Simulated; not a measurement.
Initial-state core-level shifts of the protactinium ion Pa+ when its valence configuration changes from [Rn] 5f2 7s2. Calculated with a radial shooting solver on a logarithmic mesh with Libxc functionals: scalar-relativistic Kohn-Sham, LDA (Slater exchange, Perdew-Wang correlation), spin-polarised, spherical densities, point nucleus; open shells are filled with parallel spins first (spin-orbit coupling, left out, can overturn this in heavy ions). Shifts are changes of the shell-averaged eigenvalues in eV (positive: less bound).

| valence | 3p | 4s | 6s | 6p |
|---|---|---|---|---|
| 5f1 6d1 7s2 | -5.069 | -5.002 | -2.978 | -2.240 |
| 5f2 6d0.5 7s1.5 | +0.673 | +0.670 | +0.693 | +0.647 |
| 7s2 7p2 | -16.844 | -16.635 | -11.700 | -9.745 |
| 5f1 7s2 7p1 | -8.014 | -7.934 | -5.777 | -4.847 |
| 5f2 7s1 7p1 | -1.258 | -1.259 | -1.221 | -1.163 |
| 5f2 6d0.5 7s1 7p0.5 | +0.053 | +0.049 | +0.087 | +0.069 |
| 5f2 6d1 7s1 | +1.344 | +1.338 | +1.390 | +1.304 |
| 5f2 7s1.5 7p0.5 | -0.658 | -0.659 | -0.638 | -0.610 |
| 5f1.5 7s2 7p0.5 | -3.890 | -3.855 | -2.861 | -2.411 |

Cost: 10 timed runs behind this took 0.43 to 0.7 s of wall time each (median 0.54 s), on one thread (processor not recorded).
